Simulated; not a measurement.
Reaction (redistribution): `OC[SiH]1C[SiH2]1` + `[ZnH2]` → `C1[SiH2][SiH2]1` + `O[CH2][ZnH]`

Gas-phase electronic energies from the program, PBE0-D4/def2-TZVP geometries. CCSD(T)/CBS adds triple-zeta CCSD(T) − MP2 to the extrapolated MP2 energy (def2 sets, frozen cores). DFT in def2-TZVPP. B3LYP here is the variant with VWN-RPA as its local correlation; programs differ in this. Scalar relativity is left out up to krypton. Each species was taken in one conformer, which may not be the lowest. Close contacts that the SMILES don't draw, and that count in the energies: H···Si 1.64 Å in `OC[SiH]1C[SiH2]1`.

`OC[SiH]1C[SiH2]1`:

Z-matrix (Å, degrees):
```
Si
C 1 1.887
Si 1 2.513 2 116.3
C 1 1.824 2 117.5 3 57.4
H 1 1.637 2 109.3 3 -47.7
H 1 1.484 2 114.1 3 -155.2
O 2 1.409 1 113.6 3 -33.4
H 2 1.100 1 109.9 3 93.3
H 2 1.096 1 107.3 3 -151.6
H 3 1.539 1 80.7 2 1.2
H 4 1.087 1 117.2 2 144.8
H 4 1.088 1 113.8 2 11.4
H 7 0.966 2 108.2 1 45.1
```

`[ZnH2]`:

```xyz
3

Zn    0.000    0.000    0.000
H     0.224   -0.044   -1.527
H    -0.224    0.044    1.527
```

`C1[SiH2][SiH2]1`:

```xyz
9

C     0.449    0.145   -0.869
Si   -0.913   -0.850    0.001
Si    0.422    0.691    0.948
H     1.324   -0.405   -1.207
H     0.131    0.876   -1.609
H    -0.664   -2.302    0.158
H    -2.306   -0.539   -0.396
H    -0.043    2.073    1.210
H     1.599    0.311    1.764
```

`O[CH2][ZnH]`:

Cartesian coordinates in Å:
```
O 0.660 -0.273 -1.328
C -0.302 0.316 -0.443
Zn 0.127 0.019 1.462
H 0.572 -1.226 -1.278
H -1.321 0.010 -0.711
H -0.258 1.392 -0.639
H 0.523 -0.238 2.936
```

Problem. Is it downhill or uphill in electronic energy at CCSD(T)/CBS, and by how much? (Estimate.)

Solution. Computed: Downhill: ΔE = -0.03 eV.

Problem. What do these levels give: r2SCAN-D4, B3LYP-D4, ωB97X-V, ωB97M-V, B2PLYP, PBE, B3LYP, MP2/def2-TZVPP, CCSD(T)/def2-TZVPP, HF/def2-QZVPP, MP2/def2-QZVPP, MP2/CBS(def2)? (Estimate.)

Solution. The program gave: r2SCAN-D4 -0.02, B3LYP-D4 0.04, ωB97X-V -0.07, ωB97M-V 0.14, B2PLYP -0.06, PBE 0.00, B3LYP -0.08, MP2/def2-TZVPP -0.04, CCSD(T)/def2-TZVPP 0.02, HF/def2-QZVPP -0.18, MP2/def2-QZVPP -0.07, MP2/CBS(def2) -0.09 eV.

Largest T1 diagnostic among the species: 0.016.

In def2-TZVPP, CCSD(T) changes the Hartree–Fock value by +0.19 eV (the triples alone add +0.03 eV) and MP2 changes it by +0.13 eV. The D4 term adds +0.13 eV with B3LYP and +0.07 eV with PBE0; it sums over pairs of atoms, weighted by their polarisabilities, and B3LYP, whose exchange is more repulsive, gets the larger term.

Wall times of runs on species here (3 to 13 atoms): PBE0-D4/def2-TZVPP single point (4 runs), 0.75 to 4.2 s each; B3LYP-D4/def2-TZVPP single point (4 runs), 1.1 to 7 s each; wB97X-V/def2-TZVPP single point (4 runs), 1.9 to 11 s each; wB97M-V/def2-TZVPP single point (4 runs), 2.7 to 16 s each; MP2/def2-QZVPP single point (2 runs), 18 to 34 s each; CCSD(T)/def2-TZVPP single point (2 runs), 31 s to 3.9 min each. They ran on 2 to 4 threads of AMD EPYC 7B13 or Arm Neoverse V1 (where recorded). Some hosts were shared, and the program was a development build.
